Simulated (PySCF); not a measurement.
Several orderings of computed values.

All species are isolated and taken at one optimised geometry, non-relativistic unless stated; the electronic structure was computed with PySCF and density fitting.

The conformers computed, where there is a choice (atom-mapped SMILES and torsion angles):
- `[CH3:1][S:2](=[O:3])(=[O:4])[CH2:5][C:6]([F:7])([F:8])[C:9]([F:10])([F:11])[F:12]`: C1–S2–C5–C6 163°, S2–C5–C6–F7 175°, C5–C6–C9–F10 45°
- `[CH3:1][O:2][C@@H:3]([CH3:4])[C@@:5]([CH3:6])([F:7])[C:8](=[O:9])[Cl:10]`: C1–O2–C3–C4 158°, O2–C3–C5–C6 -45°, C3–C5–C8–O9 103°
- `[CH3:1][CH2:2][O:3][C@@H:4]1[CH2:5][Si@H:6]([C:7]([NH2:8])=[O:9])[O:10]1`: C1–C2–O3–C4 -175°, C2–O3–C4–C5 178°, C5–Si6–C7–N8 -42°, H–N8–C7–Si6 -178°, H–N8–C7–Si6 -2°
- `[CH3:1][CH2:2][C@H:3]([CH3:4])[CH2:5][CH2:6][NH:7]`: C1–C2–C3–C4 66°, C2–C3–C5–C6 -60°, C3–C5–C6–N7 -175°, H–N7–C6–C5 -6°
- `[O:1]=[c:2]1[o:3][cH:4][c:5]([OH:6])[o:7]1`: H–O6–C5–C4 0°
- `[CH3:1][O:2][Si:3]([OH:4])([O:5][CH3:6])[S:7][CH3:8]`: C1–O2–Si3–O4 -73°, O2–Si3–O5–C6 -50°, O2–Si3–S7–C8 -175°, H–O4–Si3–O2 -91°
- `[CH3:1][O:2][C:3]([CH3:4])=[S:5]`: C1–O2–C3–C4 -179°

The conformers of `C[NH2+]CC1CCCC1` and `COC[C@@H]1CN[SiH2]C1` aren't listed.

Question: Rank by HOMO–LUMO gap, highest first (PBE0/pcSseg-1 at GFN2-xTB geometries).
A. `CO[C@@H](C)[C@@](C)(F)C(=O)Cl`
B. `CCO[C@@H]1C[Si@H](C(N)=O)O1`
C. `COC[C@@H]1CN[SiH2]C1`
D. `CS(=O)(=O)CC(F)(F)C(F)(F)F`
E. `C[NH2+]CC1CCCC1`

Answer: D (9.08 eV), E (8.07 eV), C (7.28 eV), A (6.31 eV), B (6.00 eV).

By how much do the two ends of that ranking differ?

By 3.08 eV, between `CS(=O)(=O)CC(F)(F)C(F)(F)F` and `CCO[C@@H]1C[Si@H](C(N)=O)O1`.

Question: Rank by smallest rotational constant, lowest first (GFN2-xTB).
A. `CC[C@H](C)CC[NH]` [radical]
B. `C[P@@H+]1CC[C@@H]1[SiH3]`
C. `COC(C)=S`
D. `O=c1occ(O)o1`
E. `FC(F)(C(F)(F)F)CS(=O)(=O)C`
F. `CO[Si](O)(OC)SC`
G. `CO[C@@H](C)[C@@](C)(F)C(=O)Cl`

Answer: E (0.585 GHz), G (0.773 GHz), F (0.968 GHz), A (1.247 GHz), B (1.354 GHz), D (1.782 GHz), C (2.293 GHz).

By how much do the two ends of that ranking differ?

By 1.708 GHz, between `COC(C)=S` and `CS(=O)(=O)CC(F)(F)C(F)(F)F`.

Question: Rank by HOMO energy, lowest first (PBE0/pcSseg-1 at GFN2-xTB geometries).
A. `CS(=O)(=O)CC(F)(F)C(F)(F)F`
B. `C(OC)[C@H]1C[SiH2]NC1`
C. `CCO[C@@H]1C[Si@H](C(N)=O)O1`
D. `CO[C@@H](C)[C@@](C)(F)C(=O)Cl`
E. `C[NH2+]CC1CCCC1`

Answer: E (-12.27 eV), A (-8.92 eV), D (-7.81 eV), C (-6.76 eV), B (-6.34 eV).

Question: Rank by dipole moment, highest first (PBE0/pcSseg-1 at GFN2-xTB geometries).
A. `CCO[C@@H]1C[Si@H](C(N)=O)O1`
B. `FC(C(F)(CS(=O)(=O)C)F)(F)F`
C. `CO[C@@H](C)[C@@](C)(F)C(=O)Cl`
D. `CO[Si](O)(OC)SC`

Answer: B (5.58 D), A (4.15 D), C (2.21 D), D (1.17 D).

Cost: 10 timed runs behind this (inputs of 9 to 24 atoms) took 29 s to 2.6 min of wall time each (median 61 s), on one thread of various AMD EPYC and Arm Neoverse processors (where recorded). Some hosts were shared with other jobs, which can slow a run.
